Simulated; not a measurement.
The rutherfordium ion Rf1.5+, configuration [Rn] 5f14 6d1.5 7s1 (fractional occupations, a model configuration). Calculated with a radial shooting solver on a logarithmic mesh with Libxc functionals: scalar-relativistic Kohn-Sham, PBE, spin-unpolarised, spherical densities, finite nucleus; Fermi nuclear charge, rms radius 5.95 fm (estimated from 0.836 A^(1/3) + 0.57 fm).

Unscreened Slater integrals over Kohn-Sham orbitals (eV).

integral     value
F0(6d,6d)   10.335
F2(6d,6d)   5.3724
F4(6d,6d)   3.5272
F0(6d,7s)   9.0056
G2(6d,7s)   3.6498
F0(6d,5f)   13.152
F2(6d,5f)   3.6566
F4(6d,5f)   1.8010
G1(6d,5f)   1.6497
G3(6d,5f)   1.2961
G5(6d,5f)  0.99241
F0(6d,6p)   12.373
F2(6d,6p)   5.6021
G1(6d,6p)   5.9730
G3(6d,6p)   3.7151
F0(7s,7s)   8.2579
F0(7s,5f)   10.484
G3(7s,5f)  0.51323
F0(7s,6p)   10.043
G1(7s,6p)   1.1475
F0(5f,5f)   26.354
F2(5f,5f)   13.126
F4(5f,5f)   8.6097
F6(5f,5f)   6.3401
F0(5f,6p)   19.534
F2(5f,6p)   8.1562
G2(5f,6p)   4.7894
G4(5f,6p)   3.6068
F0(6p,6p)   16.865
F2(6p,6p)   9.2110

Derived for the open shells (J is the average intra-shell exchange parameter used in DFT+U). 6d: Racah B = F2/49 - 5 F4/441 = 0.06965 eV, C = 35 F4/441 = 0.2799 eV, C/B = 4.02, F4/F2 = 0.657, J = (F2 + F4)/14 = 0.6357 eV.

Time and hardware: the run behind this took 0.25 s (wall time) on one thread (processor not recorded).
